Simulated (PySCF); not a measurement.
Some computed properties have been withheld. Give your best values.

C₄H₁₄AlNSi₂.
SMILES: `[CH2]1[C@@H](C[CH2][AlH]1)N([SiH3])[SiH3]`

| property | level | value |
| --- | --- | --- |
| point group | PBE0-D3(BJ)/def2-SVP | C1 |
| rotational constants A, B, C | PBE0-D3(BJ)/def2-SVP | 1.929, 0.706, 0.621 GHz |
| dipole moment | PBE0/def2-SVPD | 1.32 D |
| HOMO energy | PBE0/def2-SVPD | -6.66 eV |
| LUMO energy | PBE0/def2-SVPD | -1.19 eV |
| lowest singlet excitation | TDDFT PBE0/def2-SVPD | ? |
| strongest line among the 10 lowest singlet transitions | TDDFT PBE0/def2-SVPD | S7 at 6.47 eV (192 nm, f = 0.058) |
| lowest triplet excitation (Tamm–Dancoff) | TDA PBE0/def2-SVPD | ? |
| static isotropic polarisability | PBE0/def2-SVPD | ? |
| vertical ionisation energy | ΔSCF PBE0/def2-SVPD | 8.20 eV |
| electronic spatial extent ⟨r²⟩ about the centre of nuclear charge | PBE0/def2-SVPD | ? |
| 13C chemical shifts (computed TMS as zero) by class | GIAO HF/pcSseg-1 | ? |
| 1H chemical shifts (computed TMS as zero) by class | GIAO HF/pcSseg-1 | 5.17 (1 H), 4.18 (6 H), 2.15 (1 H), 2.10 (1 H), 1.02 (1 H), 0.81 (1 H), 0.53 (1 H), 0.04 (1 H), -0.13 (1 H) ppm |
| isotropic shieldings of nuclei other than C and H, by class | GIAO HF/pcSseg-1 | 254 (1 N), 306 (1 Al), 445 (2 Si) ppm |
| core binding energies | ΔSCF SCAN, pcX-2 on the ionised atom, pcseg-1 elsewhere, spin-free X2C, 2p3/2 from a spin–orbit splitting computed afterwards within the 2p shell | Si2p3/2 106.7 (×2), C1s 289.3, C1s 289.5, C1s 290.3, C1s 291.3, N1s 403.6, Al1s 1566.4, Si1s 1846.5 (×2) eV |

Electronic properties: PySCF, gas phase, density fitting. The structure is a single PBE0-D3(BJ)/def2-SVP conformer in the gas phase; no vibrational or solvent corrections. NMR classes are plain means over equivalent atoms (diastereotopic ones count apart unless rotation or inversion swaps them), as if these changed places fast; in this geometry the members of some classes differ.

The lowest triplet excitation (Tamm–Dancoff)?

4.19 eV.

The static isotropic polarisability?

134.6 au.

What are the 13C chemical shifts (computed TMS as zero) by class?

52.9 (1 C), 34.1 (1 C), 14.4 (1 C), 7.8 (1 C) ppm.

What is the electronic spatial extent ⟨r²⟩ about the centre of nuclear charge?

1988 bohr².

The lowest singlet excitation?

4.39 eV (282 nm, f = 0.000).

No computed singlet falls in the visible range (750 to 380 nm, 1.65 to 3.26 eV); S1 lies 1.13 eV above its blue end. The polarisability is 19.94 Å³ as a volume (1 au = 0.148185 Å³), or 1.56 au for each of the 86 electrons. In wavenumbers S1 is 35400 cm⁻¹ (1 eV = 8065.54 cm⁻¹). The ΔSCF ionisation energy exceeds −ε(HOMO) by 1.54 eV with PBE0. A dipole of 1.32 D is allowed in C1, and pure rotational transitions are dipole-allowed.

Timing: 4 timed runs behind this (inputs of 22 atoms) needed 50 s to 8.7 min of wall time each, on one thread of Arm Neoverse N1. Of these: HF/pcSseg-1 NMR shielding, 50 s; PBE0-D3(BJ)/def2-SVP geometry optimisation, 5.2 min; TDDFT PBE0/def2-SVPD, 8.7 min. This isn't a like-for-like benchmark. The hosts were shared with other jobs.
